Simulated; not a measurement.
Reaction (ligand exchange at the In–O bond): `[NH2][In]([NH2])[O][SiH3]` + `CNC` → `C[N](C)[In]([NH2])[NH2]` + `O[SiH3]`

Isolated molecules relaxed with PBE0-D4/def2-TZVP; ΔE leaves out vibrations. CCSD(T)/CBS is the MP2 limit (def2-TZVPP, def2-QZVPP) plus CCSD(T) − MP2 in def2-TZVPP, frozen cores. Functionals use def2-TZVPP. def2 core potentials past Kr. For In outer-core shells are correlated without core-valence functions, which leaves a few kJ/mol of doubt a bond. Each species was taken in one conformer, which may not be the lowest.

`[NH2][In]([NH2])[O][SiH3]`:

Cartesian coordinates in Å:
```
N 0.165 2.489 1.342
In 0.479 0.814 0.283
N 2.026 0.136 -0.806
O -1.082 -0.423 0.352
Si -1.500 -1.809 -0.373
H 0.980 2.934 1.740
H -0.541 2.394 2.059
H 1.769 -0.551 -1.502
H 2.618 0.833 -1.235
H -2.860 -1.705 -0.974
H -0.549 -2.165 -1.476
H -1.505 -2.946 0.591
```

`CNC`:

```xyz
10

C     0.577   -0.309    1.016
N    -0.636    0.040    0.313
C    -0.395    0.447   -1.051
H     0.338   -0.663    2.021
H     1.205    0.581    1.121
H     1.182   -1.081    0.511
H    -1.278   -0.741    0.330
H     0.182    1.377   -1.057
H    -1.343    0.644   -1.555
H     0.168   -0.293   -1.648
```

`C[N](C)[In]([NH2])[NH2]`:

Z-matrix (Å, degrees):
```
C
N 1 1.436
H 1 1.102 2 111.9
H 1 1.102 2 112.0 3 119.9
H 1 1.093 2 111.3 3 -119.8
C 2 1.436 1 112.9 3 -59.4
In 2 2.014 1 123.5 3 120.4
H 6 1.093 2 111.3 1 -179.2
H 6 1.102 2 111.9 1 -59.3
H 6 1.102 2 112.1 1 60.5
N 7 2.027 2 118.5 1 179.3
N 7 2.027 2 118.5 1 -0.6
H 11 1.011 7 115.5 2 29.0
H 11 1.011 7 115.4 2 156.3
H 12 1.011 7 115.5 2 28.9
H 12 1.010 7 115.4 2 156.2
```

`O[SiH3]`:

Cartesian coordinates in Å:
```
O -0.223 -0.179 1.249
Si 0.199 -0.048 -0.338
H -1.007 0.284 1.544
H -0.868 -0.569 -1.236
H 1.431 -0.854 -0.499
H 0.467 1.366 -0.720
```

CCSD(T)/CBS gives +50.9 kJ/mol.

Q: Another level gave +53.3 kJ/mol. Which?
A. LDA (SPW92)/def2-TZVPP
B. BHLYP/def2-TZVPP
C. MP2/def2-TZVPP
D. CCSD/def2-TZVPP

A: D. CCSD/def2-TZVPP 53.3, BHLYP 62.4, MP2/def2-TZVPP 47.3, LDA (SPW92) 42.7 kJ/mol.

Largest T1 diagnostic among the species: 0.015.

From BLYP to BHLYP (50 % exact exchange), in def2-TZVPP and without D4, ΔE moves by +3.9 kJ/mol. In def2-TZVPP, CCSD(T) changes the Hartree–Fock value by −20.6 kJ/mol (the triples alone add −2.4 kJ/mol) and MP2 changes it by −24.2 kJ/mol. Leaving LDA and LC-ωPBE aside and taking each functional with its dispersion term where it has one, the values, not all of them listed here, spread over 12.7 kJ/mol, from revPBE-D4 to B97M-V. LDA lies −10.2 kJ/mol from PBE without D4.

CCSD(T)/CBS has its own doubt, a few kJ/mol and more with outer-core shells, so smaller differences from it don't rank the levels.

Wall times of runs on species here (6 to 16 atoms): revPBE-D4/def2-TZVPP single point (4 runs), 0.8 to 4.8 s each on 2 to 4 threads, plus one NVIDIA H100 GPU for one of the runs; B97M-V/def2-TZVPP single point (4 runs), 3.5 to 7.5 s each on 2 to 4 threads, plus one NVIDIA H100 GPU for one of the runs; MP2/def2-QZVPP single point (4 runs), 4.3 to 22 s each on 2 to 4 threads, plus one NVIDIA H100 GPU for one of the runs; PBE0-D4/def2-TZVP vibrational analysis (4 runs), 22 s to 3 min each on 2 to 4 threads, plus one NVIDIA H100 GPU for one of the runs. They ran on AMD EPYC 7R13 or Intel Xeon Platinum 8488C (where recorded). Some hosts and some GPUs were shared with other jobs. The program was a development build.
